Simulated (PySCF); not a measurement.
Q: Give a GFN2-xTB geometry of `C1([C@H](C)C=C)CC=1`.

A: 
```
atom  x, y, z in Å
C1    -2.0841    1.3147   -0.4354
C2    -1.2690    0.2812   -0.5150
C3    -0.3061   -0.1294    0.5669
C4    -0.5849   -1.5661    1.0182
C5     1.0687   -0.0077    0.0484
C6     2.2167   -0.5120   -0.2922
C7     2.0637    0.9672   -0.5125
H8    -2.1129    1.9503    0.4348
H9    -2.7591    1.5724   -1.2338
H10   -1.2501   -0.3417   -1.3997
H11   -0.4191    0.5537    1.4184
H12   -1.5961   -1.6470    1.4105
H13    0.1179   -1.8612    1.7934
H14   -0.4797   -2.2497    0.1789
H15    2.8881   -1.3292   -0.3819
H16    2.5644    1.6661    0.1508
H17    1.9347    1.3504   -1.5201
```

Orientation and origin are arbitrary. Atoms count from 1 in this order. The 3-membered ring C5–C6–C7 has internal angles of 51.2° to 64.4°. The C–C distances run from 1.299 Å (C5=C6, drawn double) to 1.531 Å (C3–C4, drawn single), a spread of 0.232 Å. Of the pairs four or more bonds apart, H8···H11 is among the closest relative to their van der Waals radii: 2.41 Å, 100 % of the sum of Bondi's values.

Bonds between heavy atoms (Å): C1=C2 1.319, C2–C3 1.505, C3–C4 1.531, C3–C5 1.474, C5=C6 1.299, C6–C7 1.503, C5–C7 1.502.

Structure optimised with GFN2-xTB, isolated species.

Point group: C1 (no symmetry element, even within 0.4 Å). Not checked by GFN2-xTB frequencies. The numbers are those of one conformer (C1–C2–C3–C4 122°, C2–C3–C5–C6 -117°).

The numbers are calculated, not measured.

The TDDFT PBE0/def2-SVPD run behind this (17 atoms in its input) took 41 s on one thread of Arm Neoverse V1, with a peak memory of 0.99 GiB. The host was shared, so the time is rough.
